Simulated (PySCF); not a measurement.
**Removal energies of U⁶⁺ from EOM-IP-GCCSD**

Reference: closed-shell U⁶⁺, [Rn]; one electron is removed. Calculated with PySCF 2.14, two-component X2C-1e with screened spin-orbit coupling, dyall-v2z with one added diffuse shell each of s, p, d, f, g type (27s24p18d13f3g, 307 functions); frozen [Xe] 4f14; the 212 highest virtual spinors dropped; of the others 106 kept and the rest restored at second order. No Breit or QED terms. Binding energies in eV.

| level | Koopmans | second order | EOM-CCSD |
| --- | --- | --- | --- |
| 5d3/2 | 191.37 | 189.91 | 189.93 |
| 6p1/2 | 101.16 | 101.17 | 100.72 |
| 6p3/2 | 88.889 | 89.535 | 89.443 |

For comparison, the ionisation energy of U⁶⁺ is 89 ± 2 eV (theoretical estimate listed by NIST; NIST Atomic Spectra Database, ionization energies).

Only part of the computed levels is shown.

Time and hardware: the PySCF run behind this lasted 26 s of wall time on 8 threads of Intel Xeon Platinum 8488C. The host was shared with other jobs, which can slow a run. Work shared with other runs, such as the integrals, isn't counted.
